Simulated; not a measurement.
The aim was a calculation of C$_{6}$H$_{5}$Cl, charge -1, doublet (typed; the unrestricted solution is spin-contaminated), at the geometry of the source list (a state made from the parent by changing its charge; the spin is typed, not shown lowest) (a gas-phase anion, which may not be bound at this level) with CCSD/STO-3G.

The input:
Input:
```yaml
crystal:
  periodic: [false, false, false]
  atoms:
    - {symbol: Cl, position_ang: [3.04050000, 0.22190000, -0.00160000]}
    - {symbol: C, position_ang: [1.31870000, 0.09620000, -0.00070000]}
    - {symbol: C, position_ang: [0.54890000, 1.24800000, 0.01260000]}
    - {symbol: C, position_ang: [-0.83080000, 1.14080000, 0.01320000]}
    - {symbol: C, position_ang: [-1.43520000, -0.10470000, 0.00070000]}
    - {symbol: C, position_ang: [-0.65640000, -1.24940000, -0.01250000]}
    - {symbol: C, position_ang: [0.72420000, -1.15510000, -0.01320000]}
    - {symbol: H, position_ang: [1.02420000, 2.21660000, 0.02230000]}
    - {symbol: H, position_ang: [-1.43410000, 2.03570000, 0.02350000]}
    - {symbol: H, position_ang: [-2.51190000, -0.18330000, 0.00130000]}
    - {symbol: H, position_ang: [-1.12340000, -2.22240000, -0.02220000]}
    - {symbol: H, position_ang: [1.33510000, -2.04440000, -0.02350000]}
basis:
  gaussian:
    orbital: STO-3G
total_charge: -1
magnetization: {spin_polarized: true, initial_magnetization: 1}
correlation: {method: ccsd}
```

Output, abridged:

```
Error: YAML parse error: error: line 18 column 5: unknown field `orbital`, expected one of orbitals, fitting, final_grid, nuclear_model, ghost_atoms, point_charges, symmetry_tolerance_ang, pivot_positions_ang, initial_orbitals, maximum_overlap, occupation
  --> <input>:18:5
   |
16 | basis:
17 |   gaussian:
18 |     orbital: STO-3G
   |     ^ unknown field `orbital`, expected one of orbitals, fitting, final_grid, nuclear_model, ghost_atoms, point_charges, symmetry_tolerance_ang, pivot_positions_ang, initial_orbitals, maximum_overlap, occupation
19 | total_charge: -1
20 | magnetization: {spin_polarized: true, initial_magnetization: 1}
   |
```

### Question
Find the mistake and give the fix.

### Answer
A key is misspelt. The program stops before any SCF cycle: `Error: YAML parse error: error: line 18 column 5: unknown field 'orbital', expected one of orbitals, fitting, final_grid, nuclear_model, ghost_atoms, point_charges, symmetry_tolerance_ang, pivot_positions_ang, initial_orbitals, maximum_overlap, occupation`. Mend: orbitals.
```diff
   gaussian:
-    orbital: STO-3G
+    orbitals: STO-3G
 total_charge: -1
```
The mended run converges to -682.07845 Eh (CCSD, 11 core orbitals frozen). Its UHF reference is a saddle point with respect to orbital rotations (⟨S²⟩ = 0.998); the lowest UHF minimum found gives a slightly higher CCSD energy, -682.07835 Eh.
